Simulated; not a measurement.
Coulomb parameter of the 5f shell of the einsteinium ion Es3+ in the model configuration [Rn] 5f9 6d1, as a second difference U = [E(n + 1) + E(n - 1) - 2 E(n)] / (1)^2 with all orbitals relaxed. "Bare": the charge of the atom changes with n. "Screened": the 6d shell takes up the change at fixed total charge, which measures U(5f,5f) + U(6d,6d) - 2 U(5f,6d). Calculated with a radial shooting solver on a logarithmic mesh with Libxc functionals: scalar-relativistic Kohn-Sham, LDA (Slater exchange, Perdew-Wang correlation), spin-unpolarised, spherical densities, point nucleus. Estimate both.

Answer. U(bare) = 15.940 eV, U(screened by 6d) = 3.135 eV, against the Slater integral F0(5f,5f) = 23.334 eV with frozen orbitals.

Run times: 5 timed runs behind this needed 0.26 to 0.28 s of wall time each (median 0.26 s), on one thread (processor not recorded).
